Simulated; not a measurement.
**A barrier at the coupled-cluster level**

Start structure (CH7AlN2, singlet), relaxed at PBE0-D4/def2-TZVP:

Al1  (0.374, -0.646, 0.698)
N2  (1.893, -1.532, 0.494)
N3  (-0.200, 0.454, -0.565)
C4  (-1.413, 1.242, -0.542)
H5  (0.324, 0.595, -1.416)
H6  (-0.485, -0.831, 2.012)
H7  (2.260, -2.168, 1.182)
H8  (2.513, -1.486, -0.298)
H9  (-2.097, 0.987, -1.360)
H10  (-1.953, 1.065, 0.392)
H11  (-1.216, 2.320, -0.598)
(Å)

The step: CH₇AlN₂ ([CH3][NH][AlH][NH2]) → CH₄AlN ([CH3][N][AlH]) + NH₃ (still joined by a long Al–N bond); bonds formed: N2–H5; bonds broken: N3–H5; bonds weakened to dative contacts: Al1–N2. Computed with an electronic-structure code (basis: def2-TZVPP and def2-QZVPP); correlated methods freeze the cores. Extrapolation: Hartree–Fock as exp(−7.88 √X), correlation as X^−2.97. Energies below are by CCSD(T) at an estimated basis limit (MP2 extrapolated from triple and quadruple zeta, plus CCSD(T) − MP2 in triple zeta).

(1) What are the electronic barrier and the energy of the step, from the start structure to the end structure? (Judge from chemistry; the value comes from the calculation.)

No T1 diagnostic of these runs exceeds 0.020.

## Answers

(1) The calculation gives: Barrier 240.0 kJ/mol; step energy 223.8 kJ/mol (uphill); reverse barrier, their difference, 16.2 kJ/mol. Barrier and step energy count from the start structure, the reverse barrier from the end structure.

The saddle point: One imaginary mode of 895i cm⁻¹.
| pair | start (Å) | saddle (Å) | end (Å) |
| --- | --- | --- | --- |
| N2–H5 | 3.26 | 1.18 | 1.04 |
| Al1–N2 | 1.77 | 1.95 | 2.01 |
| N3–H5 | 1.01 | 1.53 | 2.15 |

Zero-point energy (harmonic, PBE0-D4): ZPE is 227.5 kJ/mol at the start and 218.2 kJ/mol at the saddle, so the barrier goes from 240.0 to 230.6 kJ/mol.

First-order rate constant out of the start structure at 698 K by transition-state theory, with harmonic vibrational free energies alone and no tunnelling: ΔA‡ = 240.4 kJ/mol, so k = (kB T/h) exp(−ΔA‡/kB T) ≈ 10^-5 s⁻¹ (an order of magnitude at best: rotation, the number of equivalent paths and anharmonicity are left out).

Labels in which every atom is bracketed show which atoms are joined, not bond orders.

For scale, one of the runs: CCSD(T)/def2-TZVPP, 233 basis functions, launched by `dft run in.yaml --threads 4 --pin off --events-out ev --progress --plain --max-ram 9574MiB`. Hardware: 4 CPU threads of an Arm Neoverse V1, shared host. Wall time 63 s; peak host memory 4.1 GiB.
